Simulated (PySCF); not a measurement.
Bonds (- single, = double, # triple, : aromatic): C1-C2, C2-Br3. C1 carries H4, H5, H6; C2 carries H7, H8.

GIAO shifts from PySCF 2.14 on PBE0-D3(BJ)/def2-SVP geometries (one conformer, non-relativistic, equivalent nuclei averaged), against TMS at the same level and in the same medium; PCM means IEF-PCM chloroform.

Measured (solution, not stated per compound (mostly CDCl3 or CCl4); Pretsch, Buehlmann, Badertscher, Structure Determination of Organic Compounds, 4th ed. (2009)): C2 27.6, C1 19.4, H7/H8 3.37, H4/H5/H6 1.66 ppm.

Task: Which unscaled values do KT2/pcSseg-2, gas; PBE0/pcSseg-1, PCM; WP04/pcSseg-1, PCM; wB97X-D/pcSseg-1, PCM give, and how close are they?

Result: 
```csv
atoms,measured,"KT2/pcSseg-2, gas","PBE0/pcSseg-1, PCM","WP04/pcSseg-1, PCM","wB97X-D/pcSseg-1, PCM"
C2,27.6,40.8,41.1,45.8,39.5
C1,19.4,23.4,22.3,23.7,22.3
H7/H8,3.37,3.56,3.52,3.42,3.41
H4/H5/H6,1.66,1.48,1.51,1.49,1.50
```

Mean absolute error for 13C: KT2/pcSseg-2, gas 8.6, PBE0/pcSseg-1, PCM 8.2, WP04/pcSseg-1, PCM 11.2, wB97X-D/pcSseg-1, PCM 7.4 ppm.

Mean absolute error for 1H: KT2/pcSseg-2, gas 0.18, PBE0/pcSseg-1, PCM 0.15, WP04/pcSseg-1, PCM 0.11, wB97X-D/pcSseg-1, PCM 0.10 ppm.

Spin–orbit coupling is missing: it shields a carbon bonded to bromine, so the measured shift of such a carbon is lower than the computed one.

Wall times with 8 atoms in the input: WP04/pcSseg-1 NMR shielding, 9.2 s; wB97X-D/pcSseg-1 NMR shielding, 12 s; PBE0/pcSseg-1 NMR shielding, 12 s; KT2/pcSseg-2 NMR shielding, 20 s. They ran on one thread of Arm Neoverse N1 or Arm Neoverse V1. Each time covers all that its run computed. The hosts were shared with other jobs.
